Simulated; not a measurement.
A set of 12 reactions (hydrogenolysis), with CCSD(T)/CBS values in kJ/mol:

```
                                               reaction      ΔE
                    `NC[SiH2]N` + H₂ → `C[SiH2]N` + NH₃  -113.9
                 `O[AsH][GeH3]` + H₂ → `O[AsH2]` + GeH₄    13.1
                    `FC1(Cl)CO1` + H₂ → `ClC1CO1` + H–F   -88.7
                `O=CB[SiH2]F` + H₂ → `O=CB[SiH3]` + H–F   104.0
`[Cl][GeH]([Cl])[GeH3]` + H₂ → `[Cl][GeH2][GeH3]` + HCl    56.2
                      `COC(F)CCl` + H₂ → `COCCCl` + H–F   -59.6
                `BN[SiH2]C=C` + H₂ → `BN[SiH3]` + `C=C`   -11.8
     `C[C]1(C)[O][AlH]1` + H₂ → `C[CH]1[O][AlH]1` + CH₄   -51.5
                            `CBCBr` + H₂ → `CBr` + `BC`     3.6
    `[SiH3][S][AlH][SH]` + H₂ → `[AlH2][S][SiH3]` + H₂S    99.1
          `CC[Si](N)(O)Cl` + H₂ → `C[Si](N)(O)Cl` + CH₄   -77.8
                `Fc1cccc(F)c1` + H₂ → `Fc1ccccc1` + H–F  -100.0
```

Calculated with an electronic-structure code (gas phase, PBE0-D4/def2-TZVP geometries, no zero-point term in ΔE). CBS: MP2 limit from def2 TZ/QZ plus the TZ coupled-cluster correction, frozen cores. This one scheme is used for every species. Functionals use def2-TZVPP. B3LYP here is the variant with VWN-RPA as its local correlation; programs differ in this. For As, Br, Ge outer-core shells are correlated without core-valence functions, which leaves a few kJ/mol of doubt a bond. Scalar relativity is left out up to krypton. One conformer a species, not always the lowest. Close contacts that the SMILES don't draw, and that count in the energies: B···O 1.95 Å in `O=CB[SiH2]F`; Br···B 2.47 Å in `CBCBr`.

(1) Give the mean, mean absolute and largest difference (level minus CCSD(T)/CBS, kJ/mol) for: PBE-D4, B3LYP-D4, ωB97X-V, B2PLYP, PBE, r2SCAN, PBE0, B3LYP, MP2/def2-TZVPP, SCS-MP2/def2-TZVPP, HF/def2-QZVPP, HF/CBS(def2), MP2/CBS(def2), CCSD/CBS(def2). (An estimate is asked.)

The largest T1 diagnostic in the set is 0.021, for `O=CB[SiH3]` (customary mark 0.02).

CCSD(T)/CBS is a level of theory with its own doubt, and the functionals carry their triple-zeta basis error, so these figures describe this set and don't rank the functionals.

Results:

(1) The program gave:
| level | mean | mean absolute | largest |
| --- | --- | --- | --- |
| PBE-D4 | 6.8 | 7.5 | 21.9 |
| B3LYP-D4 | 3.0 | 6.0 | 16.4 |
| ωB97X-V | 2.3 | 7.2 | 18.2 |
| B2PLYP | -1.7 | 6.3 | -10.1 |
| PBE | 2.1 | 6.7 | 21.0 |
| r2SCAN | 5.9 | 7.3 | 23.0 |
| PBE0 | -2.1 | 6.5 | 12.4 |
| B3LYP | -4.5 | 10.5 | -17.4 |
| MP2/def2-TZVPP | 2.9 | 3.3 | 6.6 |
| SCS-MP2/def2-TZVPP | -0.5 | 2.7 | -5.5 |
| HF/def2-QZVPP | -15.8 | 17.0 | -41.7 |
| HF/CBS(def2) | -15.8 | 17.0 | -41.7 |
| MP2/CBS(def2) | 3.3 | 5.9 | 9.8 |
| CCSD/CBS(def2) | -4.3 | 4.3 | -7.6 |

Wall times of runs on species here (2 to 14 atoms): PBE-D4/def2-TZVPP single point (33 runs), 0.1 to 7.5 s each on 2 to 4 threads, plus one NVIDIA H100 GPU for one of the runs; wB97X-V/def2-TZVPP single point (33 runs), 0.15 to 22 s each on 2 to 4 threads, plus one NVIDIA H100 GPU for one of the runs; MP2/def2-QZVPP single point (24 runs), 3.5 to 43 s each on 2 to 4 threads, plus one NVIDIA H100 GPU for 2 of the runs; PBE0-D4/def2-TZVP vibrational analysis (29 runs), 0.15 s to 5 min each on 2 to 4 threads, plus one NVIDIA H100 GPU for 2 of the runs. They ran on various AMD EPYC, Arm Neoverse and Intel Xeon processors (where recorded). Some hosts and some GPUs were shared with other jobs. The program was a development build.
